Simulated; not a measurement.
Basis sets compared for Cr(C6H5OMe)(CO)3 (C₁₀H₈CrO₄). Total charge 0; singlet. Geometry PBE-D4/def2-SVP. The program on 4 threads of Arm Neoverse N1 on a shared host; times are rough, and most runs start from earlier orbitals.

```
atom   x (Å)   y (Å)   z (Å)
 Cr1   0.400  -0.628   0.742
  C2  -0.114   1.025  -0.719
  O3  -0.961   2.071  -0.617
  C4  -2.342   1.864  -0.890
  C5   1.195   1.234  -0.185
  C6   2.161   0.195  -0.260
  C7   1.850  -1.053  -0.870
  C8   0.525  -1.273  -1.332
  C9  -0.461  -0.242  -1.276
 H10  -2.843   2.827  -0.680
 H11  -2.768   1.080  -0.228
 H12  -2.515   1.591  -1.953
 H13   1.415   2.193   0.300
 H14   3.157   0.357   0.178
 H15   2.592  -1.862  -0.897
 H16   0.244  -2.256  -1.736
 H17  -1.478  -0.446  -1.630
 C18  -0.874   0.131   1.810
 O19  -1.705   0.629   2.467
 C20   1.465  -0.852   2.210
 O21   2.155  -0.996   3.142
 C22  -0.322  -2.267   1.102
 O23  -0.777  -3.322   1.321
```

The restricted singlet is unstable towards broken spin symmetry in Hartree–Fock (as tested in another run); at PBE-D4/def2-SVP, PBE-D4/def2-TZVP, PBE0-D4/def2-SVP, PBE0-D4/def2-TZVP this wasn't settled.

Binding counts from free atoms (Cr septet, C triplet, O triplet, H doublet) in the same basis, without a counterpoise term.

```csv
level,functions,energy (Eh),HOMO (eV),LUMO (eV),binding per atom (eV),wall time
PBE-D4/def2-SVP,267,-1729.7371,-4.93,-1.81,5.36,13 s
PBE0-D4/def2-SVP,267,-1729.7003,-5.99,-0.99,5.10,25 s
```

Q: Estimate the rows for PBE-D4/def2-TZVP (with forces), PBE0-D4/def2-TZVP (with forces).

A: 
| level | functions | energy (Eh) | HOMO (eV) | LUMO (eV) | binding per atom (eV) | wall time |
| --- | --- | --- | --- | --- | --- | --- |
| PBE-D4/def2-TZVP (with forces) | 527 | -1730.6497 | -5.10 | -2.00 | 5.27 | 34 s |
| PBE0-D4/def2-TZVP (with forces) | 527 | -1730.6077 | -6.09 | -1.13 | 5.02 | 1.8 min |
